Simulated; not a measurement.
The gradient vanishes at this geometry of CH5NSi, the isomer HN=SiH–CH3 (point group Cs), reached from a start meant as HN=CH–SiH3 but with the positions of C and Si exchanged.

```xyz
8

H      2.6466    -0.8262     0.0696
N      1.6397    -0.9824    -0.0119
C     -1.1973     0.0012    -0.0751
Si     0.6402     0.2816     0.0732
H      0.9947     1.7324     0.2653
H     -1.7520     0.9459     0.0005
H     -1.4306    -0.4735    -1.0390
H     -1.5411    -0.6790     0.7173
```
Charge 0, spin multiplicity 1.

Question: Minimum or saddle, according to PBE/def2-TZVP, restricted as run?

Answer: First-order saddle, 116i cm⁻¹. Modes (cm⁻¹): 116i, 260, 412, 626, 649, 682, 750, 772, 856, 1097, 1230, 1398, 1400, 2100, 2982, 3059, 3073, 3481. The lowest imaginary mode moves mainly H6, H8, H7. Stepping along it and relaxing lowers the energy by 2.81 kJ/mol: the bonds are kept (that point against this one: another conformation, H–C–Si–N torsions 0/120/121° against 59/180°), and the point group is then Cs (minimum). The intended structure (SMILES [H]/N=C/[SiH3]) lies 59.6 kJ/mol above that minimum at this level.
